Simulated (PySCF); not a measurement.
Ranking problems on computed properties.

Species are written as SMILES; each is one conformer at its optimised geometry, gas phase, non-relativistic unless stated; the electronic structure was computed with PySCF and density fitting.

Dipoles, sizes and rotational constants follow the conformer. The torsions of the flexible species, by atom-mapped SMILES:
- `[CH3:1][C@@H:2]([SH:3])[C@@H:4]1[CH2:5][CH2:6][SiH2:7]1`: C1–C2–C4–C5 177°, H–S3–C2–C1 66°
- `[SiH3:1][CH2:2][CH2:3][SiH2:4][CH2:5][SiH3:6]`: Si1–C2–C3–Si4 179°, C2–C3–Si4–C5 180°, C3–Si4–C5–Si6 178°
- `[OH:1][Si@H:2]([SiH3:3])[CH2:4][SiH3:5]`: O1–Si2–C4–Si5 179°, H–O1–Si2–Si3 176°
- `[CH3:1][SiH2:2][S:3][C:4]1([CH3:5])[CH2:6][CH2:7]1`: C1–Si2–S3–C4 178°, Si2–S3–C4–C5 77°
- `[O:1]=[C:2]([OH:3])[C:4]#[C:5][SiH2:6][OH:7]`: H–O3–C2–O1 0°, H–O7–Si6–C5 53°
- `[CH2:1]=[CH:2][C@H:3]([CH3:4])[NH:5][SiH2:6][SH:7]`: C1–C2–C3–C4 -124°, C2–C3–N5–Si6 -82°, C3–N5–Si6–S7 180°, H–S7–Si6–N5 50°
- `[CH2:1]=[N:2][SiH2:3][C@@H:4]([CH3:5])[CH2:6][SH:7]`: C1–N2–Si3–C4 -121°, N2–Si3–C4–C5 -177°, Si3–C4–C6–S7 175°, H–S7–C6–C4 -60°
- `[CH3:1][C:2](=[S:3])[SiH2:4][SiH2:5][O:6][SiH3:7]`: C1–C2–Si4–Si5 -84°, C2–Si4–Si5–O6 18°, Si4–Si5–O6–Si7 -80°

The conformers of `O=CN[SiH2]O[SiH](O)O` and `C=CCC[Si@@H](N)S` aren't listed.

(1) Rank by static isotropic polarisability, lowest first (B3LYP/def2-SVPD at GFN2-xTB geometries).
A. `[SiH3]CC[SiH2]C[SiH3]`
B. `O=CN[SiH2]O[SiH](O)O`
C. `C[C@@H](S)[C@@H]1CC[SiH2]1`
D. `O[Si@H]([SiH3])C[SiH3]`
E. `C=CCC[Si@@H](N)S`

(2) Rank by electronic spatial extent ⟨r²⟩ about the centre of nuclear charge, highest first (CAM-B3LYP/def2-SVPD at GFN2-xTB geometries).
A. `C=N[SiH2][C@@H](C)CS`
B. `C[SiH2]SC1(C)CC1`
C. `O=C(O)C#C[SiH2]O`
D. `C=C[C@H](C)N[SiH2]S`
E. `O=C1[SiH2]OC=CO1`

(3) By how much do the two ends of that ranking differ?

(4) Rank by lowest triplet excitation (Tamm–Dancoff), lowest first (TDA B3LYP/def2-SVPD at GFN2-xTB geometries).
A. `O[Si@H]([SiH3])C[SiH3]`
B. `C=CCC[Si@@H](N)S`
C. `O=CN[SiH2]O[SiH](O)O`
D. `O([SiH2][SiH2]C(C)=S)[SiH3]`
E. `C[C@@H](S)[C@@H]1CC[SiH2]1`

(5) By how much do the two ends of that ranking differ?

(6) Rank by HOMO–LUMO gap, lowest first (B3LYP/def2-SVPD at GFN2-xTB geometries).
A. `C(=S)([SiH2][SiH2]O[SiH3])C`
B. `C[C@@H](S)[C@@H]1CC[SiH2]1`
C. `O[Si@H]([SiH3])C[SiH3]`
D. `C=CCC[Si@@H](N)S`

(7) Rank by smallest rotational constant, highest first (GFN2-xTB).
A. `C[C@@H](S)[C@@H]1CC[SiH2]1`
B. `O[Si@H]([SiH3])C[SiH3]`
C. `C[SiH2]SC1(C)CC1`
D. `[SiH2](O[SiH3])[SiH2]C(=S)C`
E. `[SiH3]CC[SiH2]C[SiH3]`

(8) Rank by dipole moment, lowest first (CAM-B3LYP/def2-SVPD at GFN2-xTB geometries).
A. `S[SiH2]N[C@@H](C)C=C`
B. `O1[SiH2]C(=O)OC=C1`
C. `C=N[SiH2][C@@H](C)CS`
D. `O=C(O)C#C[SiH2]O`

Results:

(1) B (80.5 au), D (100.0 au), E (105.3 au), C (107.5 au), A (122.7 au).

(2) D (1633 bohr²), A (1581 bohr²), C (1463 bohr²), B (1400 bohr²), E (775 bohr²).

(3) By 858 bohr², between `C=C[C@H](C)N[SiH2]S` and `O=C1OC=CO[SiH2]1`.

(4) D (1.58 eV), B (4.52 eV), E (4.92 eV), C (5.11 eV), A (5.94 eV).

(5) By 4.36 eV, between `O[Si@H]([SiH3])C[SiH3]` and `CC(=S)[SiH2][SiH2]O[SiH3]`.

(6) A (3.40 eV), B (6.20 eV), D (6.62 eV), C (7.40 eV).

(7) B (1.004 GHz), C (0.950 GHz), A (0.867 GHz), D (0.650 GHz), E (0.445 GHz).

(8) D (1.17 D), A (2.30 D), C (2.97 D), B (3.21 D).

Wall time of the runs: TDDFT CAM-B3LYP/def2-SVPD (5 runs, 11 to 19 atoms), 52 s to 2.2 min each; TDDFT B3LYP/def2-SVPD (6 runs, 15 to 20 atoms), 48 to 97 s each. They ran on one thread of various Arm Neoverse processors. The times give a sense of scale, and aren't a controlled comparison. The hosts were shared, so the times are rough.
